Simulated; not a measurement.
All-electron atom: Pb+ in [Hg] 6d1 (not the ground configuration).

All-electron calculation, scalar-relativistic Kohn-Sham, LDA (Slater exchange, Perdew-Wang correlation), spin-polarised, spherical densities, finite nucleus; open shells are filled with parallel spins first (spin-orbit coupling, left out, can overturn this in heavy ions); Fermi nuclear charge, rms radius 5.5012 fm. Program: a radial shooting solver on a logarithmic mesh with Libxc functionals.

Energy parts (Ry):
part                        energy
total                  -41728.6906
kinetic                 47116.9788
electron-nucleus      -104107.1816
Hartree                 16011.1650
exchange-correlation     -749.6529

Orbitals (lengths in bohr, moments of r in powers of bohr):
orbital	occ.	eigenvalue (Ry)	<r>	<1/r>
1s down	1	-6469.075	0.01607	101.2
1s up	1	-6469.075	0.01607	101.2
2s up	1	-1157.955	0.06766	23.77
2s down	1	-1157.955	0.06766	23.77
2p up	3	-994.2468	0.06145	20.90
2p down	3	-994.2466	0.06145	20.90
3s up	1	-278.5734	0.1747	8.810
3s down	1	-278.5733	0.1747	8.810
3p up	3	-231.6067	0.1765	7.976
3p down	3	-231.6066	0.1765	7.976
3d up	5	-183.4887	0.1600	7.487
3d down	5	-183.4885	0.1600	7.487
4s up	1	-63.64229	0.3846	3.797
4s down	1	-63.64205	0.3846	3.797
4p up	3	-48.23734	0.4103	3.413
4p down	3	-48.23711	0.4103	3.413
4d up	5	-30.36341	0.4312	3.069
4d down	5	-30.36313	0.4312	3.069
5s up	1	-11.42470	0.8528	1.601
5s down	1	-11.42365	0.8528	1.601
4f up	7	-10.61455	0.4539	2.676
4f down	7	-10.61421	0.4539	2.676
5p up	3	-7.13730	0.9761	1.369
5p down	3	-7.13625	0.9761	1.369
5d up	5	-2.37672	1.296	1.013
5d down	5	-2.37522	1.295	1.014
6s up	1	-1.64342	2.202	0.5801
6s down	1	-1.63341	2.188	0.5836
6p up	0	-0.91634	2.892	0.4355
6p down	0	-0.89314	2.850	0.4422
7s up	0	-0.44706	5.479	0.2291
7s down	0	-0.40646	5.595	0.2240
6d up	1	-0.33531	5.209	0.2356
6d down	0	-0.29503	5.349	0.2318
5f up	0	-0.13727	8.142	0.1434
7d up	0	-0.12484	11.10	0.1204
7d down	0	-0.11567	11.72	0.1148
5f down	0	-0.11495	9.264	0.1266

The highest occupied level is 6d up at -4.562 eV. The configuration is held as typed, so some empty levels lie below it. The density falls to 0.001 e/bohr^3 at r = 4.56 bohr. The electron density at the nucleus is 2.943e+06 e/bohr^3 (large components only). Summed over all electrons, <r^2> = 76.91 bohr^2, which gives a Langevin (diamagnetic) susceptibility term of -60.9 x 10^-6 cm^3/mol. The spin density at the nucleus is -4.208 e/bohr^3 (1s -0.020, 2s -0.032, 3s -0.004, 4s 0.020, 5s -0.062, 6s -4.110). Spin moment in Bohr magnetons: 1.

Timing: the calculation behind this took 0.32 s of wall time on one thread of Arm Neoverse V2. The host was shared with other jobs.
